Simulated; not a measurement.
A set of 12 reactions (ligand exchange), with CCSD(T)/CBS values in kJ/mol:

| reaction | ΔE |
| --- | --- |
| `[SiH3][O][Ga]([Cl])[Cl]` + H₂S → `[SH][Ga]([Cl])[Cl]` + `O[SiH3]` | -23.0 |
| `CS[SiH2][SeH]` + PH₃ → `P[SeH]` + `CS[SiH3]` | 53.7 |
| `[F][GeH2][O][SiH3]` + `N=C[SiH3]` → `[F][GeH2]/[N]=C/[SiH3]` + `O[SiH3]` | 40.5 |
| `BCBCl` + H₂S → `BCBS` + HCl | 4.1 |
| `NCC[SiH2]F` + `CO[SiH](F)S` → `CO[SiH](F)S[SiH2]F` + `CCN` | -73.5 |
| `[OH][GeH2][NH][SiH](O)F` + HCl → `[OH][GeH2][NH][SiH](O)Cl` + H–F | 47.6 |
| `B[SiH]([SiH3])Cl` + `C[O][Hf]([NH2])([OH])[OH]` → `C[O][Hf]([NH2])([OH])[O][SiH3]` + `B[SiH2]Cl` | -111.5 |
| `O[SiH](O)[AlH2]` + H–F → `O[SiH](F)[AlH2]` + H₂O | -52.8 |
| `CC[O][Ti]([F])([F])[F]` + HI → `[F][Ti]([F])([F])[I]` + `CCO` | 16.2 |
| `B[SiH](O)C=O` + H₂S → `O=C[SiH](O)S` + BH₃ | -87.0 |
| `[OH][Ti]([Cl])([Cl])[Cl]` + HBr → `[Cl][Ti]([Cl])([Cl])[Br]` + H₂O | -27.6 |
| `CB(S)CF` + NH₃ → `CB(N)S` + `CF` | -105.4 |

Computed with an electronic-structure code on PBE0-D4/def2-TZVP structures; ΔE is electronic, products minus reactants. CCSD(T)/CBS adds triple-zeta CCSD(T) − MP2 to the extrapolated MP2 energy (def2 sets, frozen cores). This one scheme is used for every species. Functionals use def2-TZVPP. B3LYP here is the variant with VWN-RPA as its local correlation; programs differ in this. def2 core potentials past Kr. For Br, Ga, Ge, Hf, I, Se, Ti outer-core shells are correlated without core-valence functions, which leaves a few kJ/mol of doubt a bond. Scalar relativity is left out up to krypton. Each species was taken in one conformer, which may not be the lowest.

Problem. Give the mean, mean absolute and largest difference (level minus CCSD(T)/CBS, kJ/mol) for: PBE-D4, r2SCAN-D4, PBE0-D4, B3LYP-D4, PBE, PBE0, B3LYP, MP2/def2-TZVPP, SCS-MP2/def2-TZVPP, CCSD(T)/def2-TZVPP, SCS-MP2/def2-QZVPP, HF/CBS(def2), MP2/CBS(def2), CCSD/CBS(def2). (Estimate.)

Solution. The program gave:
```csv
level,mean,mean absolute,largest
PBE-D4,1.3,8.7,30.4
r2SCAN-D4,0.8,4.1,9.8
PBE0-D4,0.3,5.8,19.8
B3LYP-D4,1.0,2.9,10.8
PBE,1.7,8.4,28.2
PBE0,0.7,5.7,17.9
B3LYP,1.8,5.5,15.9
MP2/def2-TZVPP,-2.9,4.2,-10.4
SCS-MP2/def2-TZVPP,-0.7,4.4,-16.0
CCSD(T)/def2-TZVPP,2.2,3.2,8.3
SCS-MP2/def2-QZVPP,-1.9,4.2,-14.5
HF/CBS(def2),2.0,14.4,-35.6
MP2/CBS(def2),-5.1,5.7,-18.8
CCSD/CBS(def2),1.5,3.0,9.5
```

The largest T1 diagnostic in the set is 0.024, for `[OH][Ti]([Cl])([Cl])[Cl]` (customary mark 0.02).

CCSD(T)/CBS is a level of theory with its own doubt, and the functionals carry their triple-zeta basis error, so these figures describe this set and don't rank the functionals.

Wall times of runs on species here (2 to 16 atoms): PBE-D4/def2-TZVPP single point (42 runs), 0.2 to 10 s each on 2 to 4 threads, plus one NVIDIA H100 GPU for 6 of the runs; B3LYP-D4/def2-TZVPP single point (42 runs), 0.25 to 13 s each on 2 to 4 threads, plus one NVIDIA H100 GPU for 6 of the runs; MP2/def2-QZVPP single point (32 runs), 3.8 to 55 s each on 2 to 4 threads, plus one NVIDIA H100 GPU for 6 of the runs; PBE0-D4/def2-TZVP vibrational analysis (34 runs), 0.8 s to 5.5 min each on 2 to 4 threads, plus one NVIDIA H100 GPU for 3 of the runs. They ran on various AMD EPYC, Arm Neoverse and Intel Xeon processors (where recorded). Some hosts and some GPUs were shared, and the program was a development build.
